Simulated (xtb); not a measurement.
C₇H₁₅O, charge +1, singlet, at a GFN2-xTB geometry. Base run: GFN2-xTB (xtb).

Geometry (Å):
```xyz
23

C      4.0097    -0.0647     0.2685
C      2.6633    -0.4293    -0.3445
C      1.5199     0.2248     0.4349
C      0.1748    -0.1389    -0.1856
C     -0.9884     0.5257     0.6250
C     -2.2202     0.1596    -0.0635
C     -2.9434    -1.0672     0.2703
O     -2.6839     0.8480    -1.0336
H      4.1653     1.0109     0.2480
H      4.8107    -0.5370    -0.2933
H      4.0688    -0.4031     1.2997
H      2.5396    -1.5134    -0.3338
H      2.6348    -0.0981    -1.3840
H      1.6552     1.3076     0.4279
H      1.5527    -0.1120     1.4719
H      0.0507    -1.2218    -0.1786
H      0.1481     0.2006    -1.2225
H     -0.8184     1.6043     0.6335
H     -0.9546     0.1370     1.6415
H     -3.5756    -1.3951    -0.5528
H     -3.6008    -0.8520     1.1201
H     -2.2737    -1.8592     0.5994
H     -2.2254     1.6862    -1.2392
```
Charge +1, spin multiplicity 1.
All else is at xtb's defaults.
Base energy -26.26144 Eh.

Each row names what was changed in the base input (with any setting that the change needs).

```csv
change,ΔE vs base (eV),SCF cycles
base,0.00,11
charge = 1; multiplicity = 3,3.77,17
charge = 2; multiplicity = 4,22.12,19
charge = 2; multiplicity = 2,17.53,13
charge = 0; multiplicity = 2,-9.92,10
charge = 1; multiplicity = 5,17.03,17
charge = 3; multiplicity = 1,40.15,21
```

All states are at the same geometry, so the differences are vertical. In GFN-xTB differences between charges lack an empirical shift and aren't ionisation energies, and spin states lack spin polarisation.
